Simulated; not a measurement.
The radium ion Ra+, configuration [Rn] 7s1 (the NIST ground configuration). All-electron calculation, non-relativistic Kohn-Sham, PBE, spin-polarised, spherical densities, point nucleus; open shells are filled with parallel spins first (spin-orbit coupling, left out, can overturn this in heavy ions); relativity is left out, which matters for an element this heavy. Program: a radial shooting solver on a logarithmic mesh with Libxc functionals.

Local quantities along the radius. ELF = 1/(1 + alpha^2) is the electron localisation function; alpha = (tau - tau_W)/tau_unif compares the Pauli kinetic energy density with that of the uniform gas (summed over spins); r v_xc is r times the local exchange-correlation potential of spin up (hartree bohr).

r (bohr)     ELF     alpha    r v_xc
0.0005686  0.999   0.02277  -0.07776
0.0007831  0.999   0.02395  -0.09330
0.001087   0.999   0.02574   -0.1146
0.001497   0.999   0.02836   -0.1422
0.002062   0.999   0.03243   -0.1779
0.002862   0.998   0.03923   -0.2244
0.003941   0.997   0.05076   -0.2798
0.005428   0.995   0.07235   -0.3438
0.007534   0.986    0.1191   -0.4135
0.01038    0.951    0.2280   -0.4761
0.01429    0.794    0.5089   -0.5222
0.01984    0.444     1.118   -0.5501
0.02732    0.345     1.378   -0.5998
0.03792    0.585    0.8422   -0.7613
0.05222    0.707    0.6432   -0.8990
0.07191    0.495     1.010   -0.9347
0.09983    0.421     1.173    -1.016
0.1375     0.672    0.6986    -1.227
0.1893     0.468     1.066    -1.200
0.2628     0.418     1.179    -1.280
0.3619     0.727    0.6127    -1.520
0.4984     0.418     1.179    -1.293
0.6919     0.445     1.116    -1.253
0.9529     0.693    0.6650    -1.323
1.312      0.299     1.532    -1.060
1.822      0.612    0.7965    -1.091
2.509      0.716    0.6293   -0.9785
3.455      0.192     2.050   -0.7272
4.796      0.651    0.7319   -0.6960
6.604      0.991   0.09456   -0.4905
9.095      1.000   0.01536   -0.3870
12.63      1.000  0.003290   -0.1266

On this mesh the ELF has minima near r = 0.023, 0.084, 0.22, 0.59, 1.3, 3.5 bohr, which separate the shells, and maxima near 0.052 (0.71), 0.14 (0.67), 0.36 (0.73), 0.95 (0.69), 2.1 (0.77).

Self-consistent cycle (total energy in hartree, residual of the potential): 1: -23095.96420, 5e+00; 2: -23097.53547, 3e+00; 3: -23097.99082, 8e-01; 4: -23097.99787, 7e-02; 5: -23097.99804, 2e-02; 6: -23097.99810, 4e-03; 7: -23097.99810, 1e-03; 8: -23097.99810, 1e-04; 9: -23097.99810, 9e-06; 10: -23097.99810, 2e-05; 11: -23097.99810, 9e-06; 12: -23097.99810, 2e-08; 13: -23097.99810, 1e-08.

The calculation behind this took 0.46 s (wall time) on one thread of Arm Neoverse N1. The host was shared, so the time is rough.
